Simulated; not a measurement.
Gas-phase electronic energies from the program, PBE0-D4/def2-TZVP geometries. CCSD(T)/CBS adds triple-zeta CCSD(T) − MP2 to the extrapolated MP2 energy (def2 sets, frozen cores). This one scheme is used for every species. Functionals use def2-TZVPP. def2 core potentials past Kr. For In outer-core shells are correlated without core-valence functions, which leaves a few kJ/mol of doubt a bond.

Reaction (ligand exchange at the In–C bond): `C[CH](C)[InH2]` + H–F → `[F][InH2]` + propane

`C[CH](C)[InH2]`:

```xyz
13

C    -0.156   -1.477    0.048
C    -0.372    0.009    0.303
C    -0.890    0.708   -0.947
In    1.472    0.952    0.985
H    -1.078   -1.950   -0.315
H     0.611   -1.649   -0.714
H     0.148   -2.019    0.949
H    -1.107    0.129    1.105
H    -0.167    0.659   -1.768
H    -1.121    1.763   -0.775
H    -1.811    0.232   -1.308
H     1.603    1.815    2.482
H     2.866    0.829   -0.044
```

H–F:

Z-matrix (Å, degrees):
```
F
H 1 0.920
```

`[F][InH2]`:

Cartesian coordinates in Å:
```
F 0.961 -1.357 0.600
In -0.105 0.149 -0.066
H 0.851 1.168 -1.038
H -1.706 0.039 0.503
```

`CCC`:

Cartesian coordinates in Å:
```
C 1.181 0.299 -0.407
C -0.321 0.462 -0.248
C -0.944 -0.641 0.591
H 1.425 -0.651 -0.892
H 1.683 0.309 0.564
H 1.612 1.101 -1.012
H -0.537 1.434 0.208
H -0.793 0.481 -1.236
H -2.023 -0.509 0.695
H -0.513 -0.662 1.596
H -0.771 -1.623 0.140
```

```json
{"level": "B2PLYP", "ΔE (kcal/mol)": "-31.1"}
{"level": "revPBE", "ΔE (kcal/mol)": "-31.2"}
{"level": "PBE0", "ΔE (kcal/mol)": "-29.4"}
{"level": "CAM-B3LYP", "ΔE (kcal/mol)": "-33.5"}
{"level": "HF/def2-SVP", "ΔE (kcal/mol)": "-35.8"}
{"level": "HF/def2-TZVPP", "ΔE (kcal/mol)": "-35.5"}
{"level": "HF/def2-QZVPP", "ΔE (kcal/mol)": "-36.0"}
{"level": "CCSD/CBS(def2)", "ΔE (kcal/mol)": "-27.8"}
```

Question: What does CCSD(T)/CBS give? (Best estimate.)

Answer: the program gave: -26.9 kcal/mol. The listed levels differ from it by -4.2, -4.3, -2.5, -6.6, -8.9, -8.6, -9.1, -0.9 kcal/mol.

Largest T1 diagnostic among the species: 0.016.

Leaving LDA and LC-ωPBE aside and taking each functional with its dispersion term where it has one, the values, not all of them listed here, spread over 5.4 kcal/mol, from B97M-V to PBE-QIDH. LDA lies +3.7 kcal/mol from PBE without D4. At CCSD(T), def2-SVP lies −3.7 kcal/mol from the extrapolated value and def2-TZVPP +0.4 kcal/mol. From r2SCAN to r2SCAN0 (25 % exact exchange), in def2-TZVPP and without D4, ΔE moves by +1.2 kcal/mol.

CCSD(T)/CBS has its own doubt, a few kJ/mol and more with outer-core shells, so smaller differences from it don't rank the levels.

Wall times of runs on species here (2 to 13 atoms): CCSD(T)/def2-SVP single point (4 runs), 0.15 to 16 s each on 2 threads; B97M-V/def2-TZVPP single point (4 runs), 0.45 to 18 s each on 2 threads; LC-wPBE/def2-TZVPP single point, 8 s on 2 threads; MP2/def2-QZVPP single point (2 runs), 15 to 22 s each on 2 threads, plus one NVIDIA H100 GPU for one of the runs; CCSD(T)/def2-TZVPP single point (4 runs), 0.25 to 55 s each on 2 threads, plus one NVIDIA H100 GPU for one of the runs; PBE0-D4/def2-TZVP vibrational analysis (4 runs), 1.2 s to 10 min each on 2 threads. The processor wasn't recorded. Some GPUs were shared with other jobs. The program was a development build.
